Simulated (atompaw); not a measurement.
**Cutoff test, I (Z = 53), PAW (atompaw)**

```
Element                 : iodine
Generator               : atompaw 4.2.0.5
Type                    : PAW
Functional              : PBE
Relativity              : scalar-relativistic
Frozen core             : [Kr]
Valence charge          : 17
Reference configuration : 4d10 5s1.75 5p5.25
Partial waves           : 5s (bound): rc 2.05 bohr; 5s channel at -0.55 Ry: rc 2.05 bohr; 5p (bound): rc 2.05 bohr; 5p channel at 1.15 Ry: rc 1.75 bohr; 4d (bound): rc 2.05 bohr; 4d channel at 1.05 Ry: rc 1.60 bohr
Local potential         : bessel scheme, radius 1.80 bohr
Core correction         : smooth core density matched at 1.25 bohr
Augmentation charge     : sinc compensation charge, radius 2.00 bohr; PAW radius 2.05 bohr; waves and projectors: custom rrkj gramschmidtortho
```

The pseudo-atom Hamiltonian at the reference potential is diagonalised in spherical Bessel functions j_l(qr) that vanish at 20 bohr, with q² up to the cutoff. All-electron valence levels (Ry): 5s -1.2929, 5p -0.5308, 4d -3.7198.

Task: How do the lowest levels (Ry) of each channel move with the cutoff, and are there ghosts?

Result:

```csv
cutoff (Ry),s #1,p #1,d #1,d #2,f #1,Σ f·Δε (mRy)
8,-1.2926,-0.5282,-2.0265,0.0649,0.1152,16947.8
12,-1.2927,-0.5305,-3.3141,0.0627,0.1152,4060.0
21,-1.2929,-0.5308,-3.7131,0.0611,0.1152,67.7
30,-1.2929,-0.5308,-3.7193,0.0609,0.1152,5.7
45,-1.2930,-0.5309,-3.7197,0.0609,0.1152,0.6
55,-1.2930,-0.5309,-3.7198,0.0609,0.1152,0.5
400,-1.2930,-0.5309,-3.7198,0.0609,0.1152,0.0
```

Result: no extra level below or beside the all-electron valence levels (s, p, d, f tested); 10 mRy is reached at 30 Ry and 1 mRy at 45 Ry.

The atompaw run behind this took 6.4 s of wall time on one thread (processor not recorded).
